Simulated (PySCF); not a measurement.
Structure problem from calculated spectra and properties.

Elements present: Al, C, H, N and O. Monoisotopic mass: 133.1047 u.

| Property | Result |
| --- | --- |
| Dipole | 5.66 D [B3LYP/def2-SVPD] |
| Triplet | lowest triplet excitation (Tamm–Dancoff): 5.75 eV [TDA B3LYP/def2-SVPD] |
| UV, first state | lowest singlet excitation: 5.85 eV (212 nm, f = 0.007) [TDDFT B3LYP/def2-SVPD] |
| 13C NMR | chemical shifts (computed TMS as zero) by class: 67.1 (1 C), 65.0 (1 C), 49.1 (3 C) ppm [GIAO KT2/pcSseg-1] |
| UV, strongest line | among the 10 lowest singlet transitions: S6 at 6.77 eV (183 nm, f = 0.086) [TDDFT B3LYP/def2-SVPD] |
| Polarisability | 108.7 au [B3LYP/def2-SVPD] |
| NMR, other nuclei | isotropic shieldings of nuclei other than C and H, by class: 213 (1 N), 325 (1 O), 412 (1 Al) ppm [GIAO KT2/pcSseg-1] |
| Rotational structure | rotational constants A, B, C: 3.432, 0.726, 0.695 GHz [PBE0-D3(BJ)/def2-SVP] |

Electronic properties: PySCF, gas phase, density fitting. Levels stand in brackets. One conformer (not necessarily the lowest) at the PBE0-D3(BJ)/def2-SVP geometry, without solvent, vibrations or thermal averaging. NMR classes are plain means over equivalent atoms (diastereotopic ones count apart unless rotation or inversion swaps them), as if these changed places fast.

Question: Which formula fits the mass and the elements?

Answer: C5H16AlNO (calculated 133.1047). No other formula that holds each of these elements comes within 0.0003 u with a fitting electron parity and a possible valence count.

Question: Give a SMILES that accounts for the data.

Answer: Numbering: `[CH3:1][O:2][CH2:3][AlH2-:4][N+:5]([CH3:6])([CH3:7])[CH3:8]`. 5 carbons fall into 3 classes; from least to most shielded: methoxy carbon [C1] (67.1 ppm), sp3 carbon bound to oxygen [C3] (65.0 ppm), N-methyl carbon [C6/C7/C8] (49.1 ppm, 3 C). The other shieldings belong to: 213 ppm, nitrogen bonded to Al and 3 C [N5]; 325 ppm, ether oxygen [O2]; 412 ppm, aluminium bonded to C, N and 2 H [Al4]. By its constants the optimised geometry is an asymmetric top. Structure: `CO[CH2][AlH2-][N+](C)(C)C`. Computed isomers that give other values at the same levels: `C[CH2][Al@H-]([NH3+])[O]C(C)C` (rotational constant A: 1.903 GHz; this holds for the one conformer computed). The assignments are read from this structure; whether some other isomer fits the data as well wasn't checked.

The values belong to the conformer `[CH3:1][O:2][CH2:3][AlH2-:4][N+:5]([CH3:6])([CH3:7])[CH3:8]`: C1–O2–C3–Al4 180°, O2–C3–Al4–N5 180°, C3–Al4–N5–C6 -179°.

Wall times with 24 atoms in the input: KT2/pcSseg-1 NMR shielding, 57 s; PBE0-D3(BJ)/def2-SVP geometry optimisation (2 runs), 4.9 to 11 min each; TDDFT B3LYP/def2-SVPD, 8.1 min. They ran on one thread of Arm Neoverse V2 (where recorded). Each time covers all that its run computed. Some hosts were shared with other jobs, which can slow a run.
